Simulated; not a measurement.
Species: La3+. Configuration: [Kr] 4d9 5s2 5p6 4f1 (not the ground configuration). All-electron calculation, Dirac Kohn-Sham, SOGGA, spin-unpolarised, spherical densities, finite nucleus; open shells fill j = l - 1/2 first; Fermi nuclear charge, rms radius 4.855 fm. Program: a radial shooting solver on a logarithmic mesh with Libxc functionals.

X-ray form factor f0, the Fourier transform of the density (f0(0) = 54):

| sin(theta)/lambda (1/angstrom) | f0 (electrons) |
|---|---|
| 0.05 | 53.294 |
| 0.1 | 51.332 |
| 0.15 | 48.509 |
| 0.2 | 45.302 |
| 0.25 | 42.105 |
| 0.3 | 39.159 |
| 0.4 | 34.263 |
| 0.5 | 30.413 |
| 0.6 | 27.187 |
| 0.8 | 22.065 |
| 1 | 18.577 |
| 1.25 | 15.703 |
| 1.5 | 13.437 |
| 2 | 9.524 |

Timing: the calculation behind this took 0.18 s on one thread (processor not recorded).
